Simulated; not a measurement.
Species: Sb4+. Configuration: [Kr] 4d10 5s1. Calculated with a radial shooting solver on a logarithmic mesh with Libxc functionals: Dirac Kohn-Sham, revPBE, spin-unpolarised, spherical densities, point nucleus.

Radial electron density D(r) = 4 pi r^2 rho(r):

```
   r/bohr * D(r) (the largest magnitude, 83.5, reaches the edge; | marks zero)
 0.001967 |   *
 0.002603 |     *
 0.003417 |        *
 0.004521 |            *
 0.005981 |                  *
 0.007851 |                         *
  0.01039 |                                *
  0.01374 |                                       *
  0.01819 |                                           *
  0.02387 |                                          *
  0.03158 |                                       *
  0.04179 |                                     *
  0.05529 |                                           *
  0.07258 |                                                    *
  0.09603 |                                                      *
   0.1271 |                                             *
   0.1681 |                                      *
   0.2207 |                                           *
    0.292 |                                           *
   0.3863 |                          *
   0.5071 |              *
   0.6709 |               *
   0.8877 |              *
    1.175 |       *
    1.542 |  *
     2.04 |*
    2.699 *
    3.571 *
    4.687 *
```

D(r) has 4 maxima, at r = 0.0200, 0.0879, 0.257, 0.756 bohr, and minima at 0.0392, 0.168, 0.549 bohr, inside which lie 2.03, 11.19, 28.98 electrons.

Time and hardware: the calculation behind this took 0.12 s of wall time on one thread (processor not recorded).
